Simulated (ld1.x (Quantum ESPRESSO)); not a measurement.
PBEsol PAW dataset for Mn, scalar-relativistic all-electron reference.

```
Element                 : Mn (Z = 25)
Generator               : ld1.x (Quantum ESPRESSO) 7.5
Type                    : PAW
Functional              : PBEsol
Relativity              : scalar-relativistic
Frozen core             : [Ne]
Valence charge          : 15
Reference configuration : 3s2 3p6 3d5 4s1 4p0 (charge +1)
Partial waves           : 3s (bound): rcut 1.20, rcutus 1.35 bohr; 4s (bound): rcut 1.20, rcutus 1.35 bohr; 3p (bound): rcut 1.60, rcutus 1.80 bohr; 4p (bound, empty): rcut 1.60, rcutus 1.80 bohr; 3d (bound): rcut 1.80, rcutus 1.90 bohr; 3d channel at -0.6 Ry: rcut 1.80, rcutus 1.90 bohr
Local potential         : all-electron potential smoothed inside 1.20 bohr (lloc = -1)
Core correction         : Bessel-smoothed model core inside 0.75 bohr
Augmentation charge     : GAUSS, radius 0.95 bohr
```

All-electron outer shells of the reference configuration (PBEsol, scalar-relativistic, ld1.x):

```tsv
shell	level (eV)	outermost node (bohr)	outermost maximum (bohr)
2p	-637.89	–	0.19
3s	-93.87	0.34	0.74
3p	-62.72	0.31	0.75
3d	-14.93	–	0.76
4s	-11.88	1.05	2.38
4p	-7.16	1.15	2.95
```

Question: Is the overlap operator S = 1 + Σ q|β⟩⟨β| positive definite (Bessel basis up to 400 Ry)?

Answer: No: its lowest eigenvalue is -6.147, in the p channel, so the generalised eigenproblem breaks down once the basis is large enough.

Question: Tests: 3s2 3p6 3d5 4s2 4p0; 3s2 3p6 3d5 4s0 4p0; 3s2 3p6 3d4 4s0 4p0; 3s2 3p6 3d5 4s1 4p1; 3s2 3p6 3d6 4s0 4p0; 3s2 3p6 3d4 4s2 4p1; 3s2 3p6 3d5 4s0 4p2. Which has the largest error in its energy relative to the reference configuration, and how large is it?

Answer: 3s2 3p6 3d4 4s2 4p1, with +153 meV (all-electron minus pseudo) on -0.60 eV.

The ghost test of this file was not conclusive. Its overlap operator is not positive definite in a basis up to 400 Ry (lowest eigenvalue p -6.15), so the file is unfit for use: the generalised eigenproblem breaks down once the basis is large enough, and its test numbers describe a broken file.

Cost: the calculation behind this took 2.8 s of wall time on one thread (processor not recorded).
